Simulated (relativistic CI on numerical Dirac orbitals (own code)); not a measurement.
# Electric-dipole lines of Cm⁴⁸⁺

Computed by Dirac-Coulomb-Breit CI, separate exchange-only KLI orbitals for each configuration, a model potential for QED, unscaled Slater integrals (own radial code, finite nucleus).

Configuration list (outside the closed core [Ar] 3d10): 4s2.4p6.4d10.4f2, 4s2.4p6.4d9.4f3, 4s2.4p5.4d10.4f3, 4s2.4p6.4d10.4f.5s, 4s2.4p6.4d10.4f.5p, 4s.4p6.4d10.4f3, 4s2.4p6.4d10.5s2, 4s2.4p6.4d9.4f2.5s, 4s2.4p6.4d10.4f.5d, 4s2.4p6.4d10.5s.5p, 4s2.4p6.4d10.4f.5f, 4s2.4p6.4d9.4f2.5p, 4s2.4p6.4d10.5p.5d, 4s2.4p6.4d10.4f.5g, 4s2.4p6.4d10.4f.6s, 4s2.4p5.4d10.4f2.5s, 4s2.4p6.4d10.4f.6p, 4s2.4p6.4d10.4f.6d, 4s2.4p6.4d10.4f.6f, 4s.4p6.4d10.4f.5s2, 4s2.4p6.4d10.4f.7s, 4s.4p6.4d10.4f2.5s, 4s2.4p6.4d10.4f.7p, 4s.4p6.4d10.4f.5p2, 4s2.4p6.4d10.5p2, 4s2.4p6.4d9.5s.5p2, 4s2.4p6.4d10.5s.5d, 4s2.4p6.4d9.5s2.5d, 4p6.4d10.4f4, 4p6.4d9.4f5, 4p5.4d10.4f5, 4p6.4d9.4f4.5s, 4s2.4p6.4d10.5d2, 4s2.4p6.4d9.5s.5d2, 4p6.4d10.4f2.5s2, 4p6.4d9.4f3.5s2, 4p5.4d10.4f3.5s2, 4p6.4d10.4f.5s2.5p. Double excitations out of closed p, d and f shells are left out; levels of such configurations are missing from the list, as are those of other unlisted configurations, and high levels can miss mixing partners. These lack a partner that the ground configuration has and come out too high: 4s2.4p6.4d9.4f2.5p, 4s2.4p5.4d10.4f2.5s.

```csv
λ vac (nm),Lower,Upper,A (s⁻¹),log gf,S velocity/length
2.7696,4s2.4p6.4d10.4f2 3F_2 [2],4s2.4p6.4d9.4f3 3D°_1 [371],7.69e+12,0.42,0.71
2.7958,4s2.4p6.4d10.4f2 3F_3 [6],4s2.4p6.4d9.4f3 3D°_2 [385],7.12e+12,0.62,0.71
2.8023,4s2.4p6.4d10.4f2 3P_2 [8],4s2.4p6.4d9.4f3 3S°_1 [392],7.93e+12,0.45,0.71
2.8068,4s2.4p6.4d10.4f2 3H_4 [1],4s2.4p6.4d9.4f3 3G°_3 [347],5.92e+12,0.69,0.70
2.8103,4s2.4p6.4d10.4f2 1G_4 [5],4s2.4p6.4d9.4f3 1F°_3 [381],9.49e+12,0.90,0.71
2.8151,4s2.4p6.4d10.4f2 3H_4 [1],4s2.4p6.4d9.4f3 3G°_3 [343],4.38e+12,0.56,0.70
2.8187,4s2.4p6.4d10.4f2 3H_5 [4],4s2.4p6.4d9.4f3 3G°_4 [379],8.79e+12,0.97,0.70
2.8220,4s2.4p6.4d10.4f2 1I_6 [7],4s2.4p6.4d9.4f3 1H°_5 [387],8.38e+12,1.04,0.70
2.8253,4s2.4p6.4d10.4f2 3F_4 [10],4s2.4p6.4d9.4f3 3D°_3 [397],8.43e+12,0.85,0.71
2.8267,4s2.4p6.4d10.4f2 3H_5 [4],4s2.4p6.4d9.4f3 3H°_4 [377],1.64e+12,0.25,0.70
2.8297,4s2.4p6.4d10.4f2 3H_6 [11],4s2.4p6.4d9.4f3 3G°_5 [396],1.14e+13,1.18,0.70
2.8428,4s2.4p6.4d10.4f2 1I_6 [7],4s2.4p6.4d9.4f3 3G°_5 [383],2.88e+12,0.58,0.69
2.8473,4s2.4p6.4d10.4f2 1I_6 [7],4s2.4p6.4d9.4f3 3H°_6 [382],1.09e+13,1.24,0.71
2.8520,4s2.4p6.4d10.4f2 3P_2 [12],4s2.4p6.4d9.4f3 1P°_1 [398],9.05e+12,0.52,0.71
2.8555,4s2.4p6.4d10.4f2 3P_2 [8],4s2.4p6.4d9.4f3 1F°_3 [381],2.83e+12,0.38,0.72
2.8559,4s2.4p6.4d10.4f2 3H_5 [4],4s2.4p6.4d9.4f3 3H°_5 [372],8.62e+12,1.06,0.71
2.8616,4s2.4p6.4d10.4f2 3H_6 [11],4s2.4p6.4d9.4f3 1I°_6 [394],1.08e+13,1.24,0.71
2.8624,4s2.4p6.4d10.4f2 3P_1 [9],4s2.4p6.4d9.4f3 3D°_2 [385],4.67e+12,0.46,0.71
2.8656,4s2.4p6.4d10.4f2 3F_4 [10],4s2.4p6.4d9.4f3 3D°_3 [393],3.08e+12,0.42,0.70
2.8734,4s2.4p6.4d10.4f2 3F_3 [6],4s2.4p6.4d9.4f3 3D°_3 [373],2.95e+12,0.41,0.71
2.8744,4s2.4p6.4d10.4f2 3H_4 [1],4s2.4p6.4d9.4f3 3H°_4 [319],6.48e+12,0.86,0.71
2.8749,4s2.4p6.4d10.4f2 3P_2 [12],4s2.4p6.4d9.4f3 3D°_3 [397],3.62e+12,0.50,0.72
2.8790,4s2.4p6.4d10.4f2 3H_4 [1],4s2.4p6.4d9.4f3 3H°_4 [315],2.45e+12,0.44,0.71
2.8880,4s2.4p6.4d10.4f2 1G_4 [5],4s2.4p6.4d9.4f3 3F°_4 [367],6.25e+12,0.85,0.71
2.8884,4s2.4p6.4d10.4f2 3F_4 [10],4s2.4p6.4d9.4f3 3F°_4 [391],8.88e+12,1.00,0.71
2.8976,4s2.4p6.4d10.4f2 3P_2 [12],4s2.4p6.4d9.4f3 1D°_2 [395],7.84e+12,0.69,0.71
2.9167,4s2.4p6.4d10.4f2 3P_2 [12],4s2.4p6.4d9.4f3 3D°_3 [393],4.47e+12,0.60,0.71
2.9184,4s2.4p6.4d10.4f2 3P_2 [8],4s2.4p6.4d9.4f3 3D°_3 [373],3.27e+12,0.47,0.71
2.9305,4s2.4p6.4d10.4f2 3F_4 [10],4s2.4p6.4d9.4f3 3G°_5 [384],3.38e+12,0.68,0.72
2.9350,4s2.4p6.4d10.4f2 3F_4 [10],4s2.4p6.4d9.4f3 3G°_5 [383],2.70e+12,0.58,0.72
2.9559,4s2.4p6.4d10.4f2 3F_2 [2],4s2.4p6.4d9.4f3 3F°_2 [302],2.53e+12,0.22,0.70
2.9587,4s2.4p6.4d10.4f2 3F_3 [6],4s2.4p6.4d9.4f3 3G°_3 [343],2.21e+12,0.31,0.71
2.9601,4s2.4p6.4d10.4f2 3H_6 [11],4s2.4p6.4d9.4f3 3I°_7 [380],5.35e+12,1.02,0.72
2.9750,4s2.4p6.4d10.4f2 3F_2 [2],4s2.4p6.4d9.4f3 3G°_3 [293],1.46e+12,0.13,0.72
2.9807,4s2.4p6.4d10.4f2 3F_3 [6],4s2.4p6.4d9.4f3 3G°_4 [333],2.48e+12,0.47,0.71
2.9815,4s2.4p6.4d10.4f2 1G_4 [5],4s2.4p6.4d9.4f3 1H°_5 [332],1.73e+12,0.40,0.72
2.9827,4s2.4p6.4d10.4f2 3F_2 [2],4s2.4p6.4d9.4f3 3F°_2 [292],2.89e+12,0.28,0.70
2.9896,4s2.4p6.4d10.4f2 3F_2 [2],4s2.4p6.4d9.4f3 3G°_3 [287],1.70e+12,0.20,0.71
3.0042,4s2.4p6.4d10.4f2 1G_4 [5],4s2.4p6.4d9.4f3 1H°_5 [326],1.93e+12,0.46,0.72
3.0166,4s2.4p6.4d10.4f2 3H_5 [4],4s2.4p6.4d9.4f3 3I°_6 [313],3.18e+12,0.75,0.72
3.0189,4s2.4p6.4d10.4f2 1I_6 [7],4s2.4p6.4d9.4f3 1K°_7 [337],2.30e+12,0.67,0.72
3.0333,4s2.4p6.4d10.4f2 1I_6 [7],4s2.4p6.4d9.4f3 3I°_7 [330],1.06e+12,0.34,0.71
3.1193,4s2.4p6.4d10.4f2 3H_4 [1],4s2.4p6.4d9.4f3 3I°_5 [238],2.21e+12,0.55,0.71
3.1207,4s2.4p6.4d10.4f2 3H_4 [1],4s2.4p6.4d9.4f3 3I°_5 [237],1.65e+12,0.42,0.71
3.4180,4s2.4p6.4d10.4f2 3H_4 [1],4s2.4p6.4d9.4f3 3I°_5 [137],9.83e+11,0.28,0.69
```

Terms are leading LS components. Brackets give the number of a level in order of energy, since labels repeat. The list gives strong lines, with weight on those to low levels, among the lowest 400 of 7984 levels, so that lines to higher ones, which can be the strongest, are missing. Levels whose partners in the same complex of configurations lie outside the list can be far off, and so can their lines. Rates are taken at the computed energies, electric ones in the length gauge. A velocity-to-length ratio far from 1 marks an uncertain rate.

At this charge energies of transitions that change n are usually good to better than 1 %, and those within a shell (Δn = 0) to a few per cent.

LS names give the leading component of a level, which can be under half, so a name can repeat, a term be missing and a line seem to break the LS rules.

The run behind this needed 7.6 s of wall time on one thread of Intel Xeon 6975P-C (Granite Rapids). The host was shared with other jobs.
